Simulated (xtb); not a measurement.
H2Al2Cl4, singlet, geometry from GFN2-xTB (such geometries of metal compounds can be far from the true shape); GFN2-xTB (xtb).

Input for xtb:
```
$ xtb mol.xyz --gfn 2 --hess --json

# file mol.xyz
8

Al     1.33269226     0.01095824     0.00037861
Al    -1.33269226    -0.01095824    -0.00037861
H     -0.00976313     1.18733174     0.00045250
Cl     2.13067641     0.01681745     1.84346011
Cl     2.13171188     0.01823062    -1.84224920
H      0.00976313    -1.18733174    -0.00045250
Cl    -2.13171188    -0.01823062     1.84224920
Cl    -2.13067641    -0.01681745    -1.84346011
```

The log (banner, timings and long lists left out):

```
   ID    Z sym.   atoms
    1   13 Al     1, 2
    2    1 H      3, 6
    3   17 Cl     4, 5, 7, 8

           -------------------------------------------------
          |                Calculation Setup                |
           -------------------------------------------------

molecular fragmentation (1/2 indicates fragments):
11111112
# atoms in fragment 1/2:     7     1
 fragment masses (1/2) :      162.34       35.45
CMA distance (Bohr)    :   6.487
constraining FC (au)   :  0.0500

           -------------------------------------------------
          |                 G F N 2 - x T B                 |
           -------------------------------------------------

          ...................................................
          :                      SETUP                      :
          :.................................................:
          :  # basis functions                  62          :
          :  # atomic orbitals                  56          :
          :  # shells                           20          :
          :  # electrons                        36          :
          :  max. iterations                   250          :
          :  Hamiltonian                  GFN2-xTB          :
          :  restarted?                      false          :
          :  GBSA solvation                  false          :
          :  PC potential                    false          :
          :  electronic temp.          300.0000000     K    :
          :  accuracy                    1.0000000          :
          :  -> integral cutoff          0.2500000E+02      :
          :  -> integral neglect         0.1000000E-07      :
          :  -> SCF convergence          0.1000000E-05 Eh   :
          :  -> wf. convergence          0.1000000E-03 e    :
          :  Broyden damping             0.4000000          :
          :  net charge                          0          :
          :  unpaired electrons                  0          :
          ...................................................

 iter      E             dE          RMSdq      gap      omega  full diag
   1    -21.6289183 -0.216289E+02  0.148E+01    5.70       0.0  T
   2    -21.7132168 -0.842986E-01  0.837E+00    5.09       1.0  T
   3    -21.7340551 -0.208382E-01  0.329E+00    4.32       1.0  T
   4    -21.7381946 -0.413955E-02  0.138E+00    4.79       1.0  T
   5    -21.7319962  0.619841E-02  0.227E+00    4.28       1.0  T
   6    -21.7415202 -0.952400E-02  0.730E-01    4.63       1.0  T
   7    -21.7418519 -0.331653E-03  0.332E-01    4.59       1.0  T
   8    -21.7417608  0.910522E-04  0.309E-01    4.61       1.0  T
   9    -21.7419255 -0.164649E-03  0.250E-02    4.56       1.4  T
  10    -21.7419233  0.214263E-05  0.446E-02    4.56       1.0  T
  11    -21.7419256 -0.224789E-05  0.369E-02    4.56       1.0  T
  12    -21.7419273 -0.176591E-05  0.109E-02    4.57       3.3  T
  13    -21.7419275 -0.130100E-06  0.710E-04    4.57      49.8  T
  14    -21.7419275  0.103969E-08  0.709E-04    4.57      49.9  T

   *** convergence criteria satisfied after 14 iterations ***

         :::::::::::::::::::::::::::::::::::::::::::::::::::::
         ::                     SUMMARY                     ::
         :::::::::::::::::::::::::::::::::::::::::::::::::::::
         :: total energy             -21.679804750544 Eh    ::
         :: gradient norm              0.000012635478 Eh/a0 ::
         :: HOMO-LUMO gap              4.567487355403 eV    ::
         ::.................................................::
         :: SCC energy               -21.741910630903 Eh    ::
         :: -> isotropic ES            0.064898625800 Eh    ::
         :: -> anisotropic ES          0.001458590783 Eh    ::
         :: -> anisotropic XC         -0.002593621373 Eh    ::
         :: -> dispersion             -0.009014587379 Eh    ::
         :: repulsion energy           0.062105880360 Eh    ::
         :: add. restraining           0.000000000000 Eh    ::
[...]
 output can be read by thermo (or use thermo option).
 writing <g98.out> molden fake output.
 recommended (thermochemical) frequency scaling factor: 1.0
           -------------------------------------------------
          |             Thermodynamic Functions             |
           -------------------------------------------------

d2h symmetry found (for desy threshold:  0.10E+00) used in thermo

          ...................................................
          :                      SETUP                      :
          :.................................................:
          :  # frequencies                          18      :
          :  # imaginary freq.                       0      :
          :  linear?                             false      :
          :  only rotor calc.                    false      :
          :  symmetry                              d2h      :
          :  rotational number                       4      :
          :  scaling factor                  1.0000000      :
          :  rotor cutoff                   50.0000000 cm⁻¹ :
          :  imag. cutoff                  -20.0000000 cm⁻¹ :
          :.................................................:

    mode    ω/cm⁻¹     T·S(HO)/kcal·mol⁻¹    T·S(FR)/kcal·mol⁻¹   T·S(vib)
   ------------------------------------------------------------------------
       1     28.36    -1.77124 (  9.38%)    -1.22429 ( 90.62%)    -1.27561
       2     48.94    -1.44888 ( 47.87%)    -1.06274 ( 52.13%)    -1.24758
       3     77.28    -1.18029 ( 85.09%)    -0.92747 ( 14.91%)    -1.14260
       4     93.09    -1.07155 ( 92.32%)    -0.87235 (  7.68%)    -1.05624
       5    111.57    -0.96643 ( 96.12%)    -0.81872 (  3.88%)    -0.96070
       6    123.34    -0.90856 ( 97.37%)    -0.78901 (  2.63%)    -0.90542
       7    165.15    -0.74239 ( 99.17%)    -0.70256 (  0.83%)    -0.74206
       8    255.62    -0.50431 ( 99.85%)    -0.57315 (  0.15%)    -0.50441
   ------------------------------------------------------------------------

   temp. (K)  partition function   enthalpy   heat capacity  entropy
                                   cal/mol     cal/K/mol   cal/K/mol   J/K/mol
 298.15  VIB  0.678E+04             4314.368     21.353     29.456
         ROT  0.400E+06              888.752      2.981     28.617
         INT  0.272E+10             5203.120     24.334     58.073
         TR   0.269E+28             1481.254      4.968     41.732
         TOT                        6684.3738    29.3025    99.8056   417.5865

       T/K    H(0)-H(T)+PV         H(T)/Eh          T*S/Eh         G(T)/Eh
   ------------------------------------------------------------------------
    298.15    0.106522E-01    0.301844E-01    0.474208E-01   -0.172364E-01
   ------------------------------------------------------------------------

         :::::::::::::::::::::::::::::::::::::::::::::::::::::
         ::                  THERMODYNAMIC                  ::
         :::::::::::::::::::::::::::::::::::::::::::::::::::::
         :: total free energy         -21.697041181577 Eh   ::
         ::.................................................::
         :: total energy              -21.679804751701 Eh   ::
         :: zero point energy           0.019532188881 Eh   ::
         :: G(RRHO) w/o ZPVE           -0.036768618757 Eh   ::
         :: G(RRHO) contrib.           -0.017236429875 Eh   ::
         :::::::::::::::::::::::::::::::::::::::::::::::::::::

           -------------------------------------------------
          | TOTAL ENERGY              -21.679804751701 Eh   |
          | TOTAL ENTHALPY            -21.649620335133 Eh   |
          | TOTAL FREE ENERGY         -21.697041181577 Eh   |
          | GRADIENT NORM               0.000013828841 Eh/α |
          | HOMO-LUMO GAP               4.567579189007 eV   |
           -------------------------------------------------

normal termination of xtb
```
